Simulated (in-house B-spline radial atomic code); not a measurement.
A calculation on Db⁶⁺: its settings, and results tabulated from the run. Computed with a B-spline radial code for spherical atoms: scalar-relativistic (X2C) PBEsol, spin-polarised, spherical fractional occupations, Fermi nucleus of rms radius 5.95995 fm.

Command:
```bash
python run_scf.py task.json out
```
Settings (nuclear radius in fm, mass in u):
```
Z                105
configuration    [Rn] 5f13
hamiltonian      x2c
method           pbesol
spin_polarised   True
nucleus          fermi
rms_radius       5.95995
atomic_mass      268.12567
speed_of_light   137.035999084
```

Output (hartree, bohr):
```
 radial grid: 68 intervals, B-splines of order 8, outer radius 28.6567 bohr

 iter        energy (Eh)    residual
    1      -39473.918307    2.50e+00
    2      -39488.546697    9.23e-01
    3      -39503.250712    1.77e-01
    4      -39503.740209    5.57e-02
    5      -39503.791544    3.08e-02
    6      -39503.799026    1.66e-03
    7      -39503.799039    1.24e-04
    8      -39503.799039    1.03e-05
    9      -39503.799039    9.17e-06
   10      -39503.799039    7.96e-08

 total energy                    -39503.79904
 kinetic                           52902.2271
 electron-nucleus                -105985.7883
 Hartree                           14196.6901
 exchange-correlation               -616.9279

 orbital      occ     eigenvalue          <r>       <r^2>       <1/r>       r_max
 1s up      1.000     -5907.0873    0.0100334 0.000150294     193.695    0.005075
 1s down    1.000     -5907.0873    0.0100334 0.000150294     193.695    0.005075
 2s up      1.000     -1167.1505    0.0451716  0.00249832     47.6011     0.03855
 2s down    1.000     -1167.1502    0.0451715  0.00249831     47.6011     0.03855
 2p up      3.000      -928.0383    0.0441118  0.00241178     29.8436     0.03364
 2p down    3.000      -928.0379    0.0441117  0.00241177     29.8437     0.03364
 3s up      1.000      -308.8978     0.119441   0.0165131     16.2622      0.1114
 3s down    1.000      -308.8905      0.11944   0.0165128     16.2625      0.1114
 3p up      3.000      -244.1617     0.126215   0.0186274     11.6596      0.1167
 3p down    3.000      -244.1539     0.126214   0.0186271     11.6597      0.1167
 3d up      5.000      -194.1960     0.117182   0.0160479      10.221      0.0967
 3d down    5.000      -194.1896     0.117181   0.0160475     10.2211      0.0967
 4s up      1.000       -86.7211     0.257073   0.0748302     6.75969      0.2471
 4s down    1.000       -86.7162     0.257077   0.0748315     6.75942      0.2471
 4p up      3.000       -65.5651     0.281461   0.0901545     5.20015       0.269
 4p down    3.000       -65.5609     0.281458   0.0901514     5.20008      0.2691
 4d up      5.000       -46.8010     0.292807   0.0986194     4.55311      0.2733
 4d down    5.000       -46.7963     0.292796   0.0986096     4.55315      0.2733
 5s up      1.000       -22.8996     0.515977    0.297997     3.02983      0.4975
 5s down    1.000       -22.8794     0.515839    0.297845     3.03113      0.4974
 5p up      3.000       -15.9422     0.585452    0.385002     2.40217      0.5578
 5p down    3.000       -15.9177     0.585304    0.384826      2.4031      0.5577
 4f up      7.000       -29.2269      0.28089   0.0912904     4.18317      0.2317
 4f down    7.000       -29.2197     0.280878   0.0912783     4.18321      0.2318
 5d up      5.000        -9.3958     0.673449    0.514517     1.99488      0.6217
 5d down    5.000        -9.3690     0.673384    0.514476     1.99535      0.6215
 6s up      1.000        -5.7161      1.09129     1.32561      1.2817       1.017
 6s down    1.000        -5.6962      1.09253     1.32867      1.2797       1.017
 6p up      3.000        -3.9355      1.32423     1.95461    0.989605       1.214
 6p down    3.000        -3.9217      1.32649     1.96126    0.987426       1.215
 5f up      7.000        -3.5758     0.867476    0.884016       1.504      0.7184
 5f down    6.000        -3.5505     0.868834     0.88732     1.50238      0.7183
```


One-electron X2C: radii and densities carry no picture-change correction, so inner-shell <1/r> comes out high (for 1s by about 2 % at Z = 33, 5 % at 54, 10 % at 75, 30 % at 118) and <r> low.

Timing: the calculation behind this took 0.27 s of wall time on one thread (processor not recorded).
